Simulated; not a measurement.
Gas-phase reaction R1 → P1, each structure at its B3LYP-D3(BJ)/def2-TZVP stationary point, reached from a drawn start; harmonic modes at that level show minima.
R1, BFGeH6O (SMILES BO.[F][GeH3]) (charge 0, multiplicity 1):
```
atom    x (Å)    y (Å)    z (Å)
----  -------  -------  -------
Ge    -1.0424  -0.9522  -1.0880
H     -1.2401  -2.0289  -2.1647
H     -1.1060   0.4700  -1.6480
H     -1.9483  -1.1722   0.1283
F      0.6097  -1.1946  -0.5195
B      1.2491   1.0350   0.7646
H      1.3991   1.5648  -0.2916
H      2.1507   0.5406   1.3722
O     -0.0013   1.0844   1.2944
H     -0.0704   0.6532   2.1526
```
P1, BFGeH6O (SMILES BF.[OH][GeH3]) (charge 0, multiplicity 1):
```xyz
10

B     -1.465    -0.800     1.085
H     -1.288    -1.977     1.114
H     -2.334    -0.256     0.480
F     -0.666    -0.040     1.834
Ge     1.079     0.237    -1.072
H      1.257     0.651    -2.535
H     -0.136    -0.717    -0.919
H      2.330    -0.459    -0.504
O      0.744     1.759    -0.198
H      0.479     1.603     0.715
```

P less R. No zero-point or thermal terms; no spin–orbit coupling. One arrangement of each flexible species, with no search for the lowest. No counterpoise correction.

Correlated levels freeze the cores. In cc and def2 sets filled d and f shells under p-block atoms count as core.

Run with Gaussian orbitals. All values are computed, each at the level named.

Total energies in hartree:

| structure | PBE/def2-TZVPPD | PBE0/def2-TZVPPD | CCSD(T)/aug-cc-pVTZ |
|---|---|---|---|
| R1 | -2280.122086 | -2280.187937 | -2278.846220 |
| P1 | -2280.107669 | -2280.173671 | -2278.831452 |

Task: Work out the reaction energy at each level in meV (1 hartree = 27211.38625 meV), and say how far PBE/def2-TZVPPD lies from CCSD(T)/aug-cc-pVTZ.

Result: 
- PBE/def2-TZVPPD: (-2280.107669) − (-2280.122086) = 0.014417 hartree = 392.3 meV
- PBE0/def2-TZVPPD: (-2280.173671) − (-2280.187937) = 0.014266 hartree = 388.2 meV
- CCSD(T)/aug-cc-pVTZ: (-2278.831452) − (-2278.846220) = 0.014768 hartree = 401.9 meV
PBE/def2-TZVPPD less CCSD(T)/aug-cc-pVTZ: -9.6 meV. CCSD(T)/aug-cc-pVTZ is the level counted from, the highest shown, and no exact or measured value.
